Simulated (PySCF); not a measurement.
Members of one series of related molecules.

All values: PBE0/pcSseg-1 (PySCF) at GFN2-xTB geometries, gas phase, one conformer each.

(1) Rank by the lowest Hirshfeld charge on any atom, highest value first.
A. `FC[C@H]([SiH2]F)C(Cl)Cl`
B. `FC[C@H]([SiH2]C[SiH3])C(Cl)Cl`
C. `C#C[SiH2][C@@H](CF)C(Cl)Cl`
D. `C=C[SiH2][C@@H](CF)C(Cl)Cl`

(2) Rank by the highest Hirshfeld charge on any atom, lowest value first.
A. `FC[C@H]([SiH2]F)C(Cl)Cl`
B. `C#C[SiH2][C@@H](CF)C(Cl)Cl`
C. `FC[C@H]([SiH3])C(Cl)Cl`
D. `C=C[SiH2][C@@H](CF)C(Cl)Cl`

(3) Rank by dipole moment, highest first.
A. `[CH:1]#[C:2][SiH2:3][C@@H:4]([CH2:5][F:6])[CH:7]([Cl:8])[Cl:9]` with C2–Si3–C4–C5 -164°, Si3–C4–C5–F6 -45°, Si3–C4–C7–Cl8 -57°
B. `[F:1][CH2:2][SiH2:3][C@H:4]([CH2:5][F:6])[CH:7]([Cl:8])[Cl:9]` with F1–C2–Si3–C4 42°, C2–Si3–C4–C5 164°, Si3–C4–C5–F6 42°, Si3–C4–C7–Cl8 53°
C. `[F:1][CH2:2][C@H:3]([SiH2:4][CH2:5][SiH3:6])[CH:7]([Cl:8])[Cl:9]` with F1–C2–C3–Si4 -49°, C2–C3–Si4–C5 87°, C3–Si4–C5–Si6 178°, C2–C3–C7–Cl8 67°
D. `[CH2:1]=[CH:2][SiH2:3][C@@H:4]([CH2:5][F:6])[CH:7]([Cl:8])[Cl:9]` with C1–C2–Si3–C4 -119°, C2–Si3–C4–C5 40°, Si3–C4–C5–F6 53°, Si3–C4–C7–Cl8 49°
E. `[F:1][CH2:2][C@H:3]([SiH2:4][F:5])[CH:6]([Cl:7])[Cl:8]` with F1–C2–C3–Si4 -45°, C2–C3–Si4–F5 -170°, C2–C3–C6–Cl7 -58°

## Answers

(1) D (-0.138 e), C (-0.155 e), A (-0.203 e), B (-0.246 e).

(2) C (+0.291 e), D (+0.314 e), B (+0.344 e), A (+0.416 e).

(3) D (2.36 D), A (1.66 D), C (1.50 D), B (1.22 D), E (0.78 D).

All values together:

| SMILES | change | formula | μ (D) | HOMO (eV) | LUMO (eV) | lowest IAO charge (e) | highest IAO charge (e) | lowest Hirshfeld charge (e) | highest Hirshfeld charge (e) |
| --- | --- | --- | --- | --- | --- | --- | --- | --- | --- |
| FC[C@H]([SiH3])C(Cl)Cl | parent | C3H7Cl2FSi | 1.66 | -8.76 | -0.13 | -0.396 (C) | +0.595 (Si) | -0.132 (C) | +0.291 (Si) |
| FC[C@H]([SiH2]F)C(Cl)Cl | H on Si replaced by F | C3H6Cl2F2Si | 0.78 | -8.90 | -0.45 | -0.544 (F) | +1.089 (Si) | -0.203 (F) | +0.416 (Si) |
| FC[C@H]([SiH2]CCl)C(Cl)Cl | H on Si replaced by CH2Cl | C4H8Cl3FSi | 1.18 | -8.38 | -0.29 | -0.531 (C) | +0.762 (Si) | -0.135 (C) | +0.315 (Si) |
| FC[C@H]([SiH2]C[SiH3])C(Cl)Cl | H on Si replaced by CH2SiH3 | C4H11Cl2FSi2 | 1.50 | -8.48 | -0.20 | -0.824 (C) | +0.751 (Si) | -0.246 (C) | +0.318 (Si) |
| FC[SiH2][C@H](CF)C(Cl)Cl | H on Si replaced by CH2F | C4H8Cl2F2Si | 1.22 | -8.69 | -0.23 | -0.396 (C) | +0.745 (Si) | -0.131 (C) | +0.320 (Si) |
| C#C[SiH2][C@@H](CF)C(Cl)Cl | H on Si replaced by ethynyl | C5H7Cl2FSi | 1.66 | -8.46 | -0.38 | -0.396 (C) | +0.773 (Si) | -0.155 (C) | +0.344 (Si) |
| C=C[SiH2][C@@H](CF)C(Cl)Cl | H on Si replaced by vinyl | C5H9Cl2FSi | 2.36 | -8.12 | -0.57 | -0.429 (C) | +0.746 (Si) | -0.138 (C) | +0.314 (Si) |

Conformers: `[F:1][CH2:2][C@H:3]([SiH3:4])[CH:5]([Cl:6])[Cl:7]` with F1–C2–C3–Si4 50°, C2–C3–C5–Cl6 171°; `[F:1][CH2:2][C@H:3]([SiH2:4][F:5])[CH:6]([Cl:7])[Cl:8]` with F1–C2–C3–Si4 -45°, C2–C3–Si4–F5 -170°, C2–C3–C6–Cl7 -58°; `[F:1][CH2:2][C@H:3]([SiH2:4][CH2:5][Cl:6])[CH:7]([Cl:8])[Cl:9]` with F1–C2–C3–Si4 -44°, C2–C3–Si4–C5 -162°, C3–Si4–C5–Cl6 -52°, C2–C3–C7–Cl8 -53°; `[F:1][CH2:2][C@H:3]([SiH2:4][CH2:5][SiH3:6])[CH:7]([Cl:8])[Cl:9]` with F1–C2–C3–Si4 -49°, C2–C3–Si4–C5 87°, C3–Si4–C5–Si6 178°, C2–C3–C7–Cl8 67°; `[F:1][CH2:2][SiH2:3][C@H:4]([CH2:5][F:6])[CH:7]([Cl:8])[Cl:9]` with F1–C2–Si3–C4 42°, C2–Si3–C4–C5 164°, Si3–C4–C5–F6 42°, Si3–C4–C7–Cl8 53°; `[CH:1]#[C:2][SiH2:3][C@@H:4]([CH2:5][F:6])[CH:7]([Cl:8])[Cl:9]` with C2–Si3–C4–C5 -164°, Si3–C4–C5–F6 -45°, Si3–C4–C7–Cl8 -57°; `[CH2:1]=[CH:2][SiH2:3][C@@H:4]([CH2:5][F:6])[CH:7]([Cl:8])[Cl:9]` with C1–C2–Si3–C4 -119°, C2–Si3–C4–C5 40°, Si3–C4–C5–F6 53°, Si3–C4–C7–Cl8 49°.

Give the shifts from the parent, `FC[C@H]([SiH3])C(Cl)Cl`.

```
                       SMILES  change in μ (D)  change in HOMO (eV)  change in LUMO (eV)
      FC[C@H]([SiH2]F)C(Cl)Cl            -0.88                -0.14                -0.32
    FC[C@H]([SiH2]CCl)C(Cl)Cl            -0.48                +0.38                -0.16
FC[C@H]([SiH2]C[SiH3])C(Cl)Cl            -0.16                +0.28                -0.07
     FC[SiH2][C@H](CF)C(Cl)Cl            -0.44                +0.07                -0.10
   C#C[SiH2][C@@H](CF)C(Cl)Cl             0.00                +0.30                -0.25
   C=C[SiH2][C@@H](CF)C(Cl)Cl            +0.70                +0.64                -0.44
```

Timing: 7 timed runs behind this (PBE0/pcSseg-1 NMR shielding; inputs of 14 to 20 atoms) took 33 to 76 s of wall time each (median 56 s), on one thread of Arm Neoverse V1. The hosts were shared with other jobs.
